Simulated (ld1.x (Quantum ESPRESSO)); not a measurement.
Values are calculated unless marked as measured or tabulated.
Pseudopotentials across the periodic table

Generated with ld1.x 7.5 (TM, RRKJ, ultrasoft, PAW), atompaw 4.2 or ONCVPSP 4.0.1. The cutoff is in Ry: for ld1.x and atompaw files where the sum of valence levels is converged to 10 mRy in a Bessel basis, for ONCV files where the hardest occupied wave has 1 mHa per electron of residual kinetic energy. The error is the largest all-electron minus pseudo excitation energy over each file’s own four to seven test configurations (ionisations up to +4, promotions, holes and added fractions of an electron), all of which were solved. The labels leave out finer settings (local radius, basis sizes, second energies), which also bear on the numbers. Spin-polarised tests are not counted. The rows are a selection from randomly drawn settings: files with unsolved tests, undetermined cutoffs or missed reference levels are left out.

A true bound ghost makes a file unfit for plane-wave use even where its test errors are small: the radial tests pick states by their node count and pass the ghost by.

| element | potential | cutoff (Ry) | largest error (meV) | bound ghosts |
| --- | --- | --- | --- | --- |
| Mn | PAW, PBEsol, scalar-relativistic, rc 3.15/1.35/0.95 (spd), local smoothed, core correction yes, reference 3p6 3d5 4s2 4p0 | 120 | +601 | s |
| Tc | PAW, BP86, scalar-relativistic, rc 1.75/1.70/1.75 (spd), local smoothed, core correction yes, reference 4s2 4p6 4d5 5s1 5p1 | 35 | -4.5 | none |
| Ba | TM, PBE, scalar-relativistic, rc 3.10/2.90/3.15 (spd), local smoothed, core correction no, reference 5p6 5d0 6s2 6p0 | 10 | +299 | s |
| At | TM, PBEsol, scalar-relativistic, rc 1.70/1.65/1.20 (spd), local d, core correction no, reference 5d10 6s2 6p5 | 100 | -590 | s, p |

Question: Fill in the row for Se: TM, PBE, scalar-relativistic, rc 1.20/1.55/1.25 (spd), local s, core correction no, reference 4s1.75 4p4.25.

Answer: cutoff 70 Ry, largest error -53 meV, bound ghosts: p, d.

Question: Fill in the row for Ga: PAW, PBE, scalar-relativistic, rc 2.00/1.95 (sp), local smoothed, core correction yes, reference 4s1.75 4p1.25.

Answer: cutoff 6 Ry, largest error -51 meV, bound ghosts: none.

Question: Fill in the row for Bk: TM, PBEsol, scalar-relativistic, rc 3.54/3.54/5.76/2.16 (spdf), local s, core correction yes, reference 5f9 6p6 6d0 7s1 7p0.

Answer: cutoff 80 Ry, largest error -1037 meV, bound ghosts: none.

Time and hardware: 7 timed runs behind this took 1.2 to 6.6 s of wall time each (median 1.8 s), on one thread (processor not recorded).
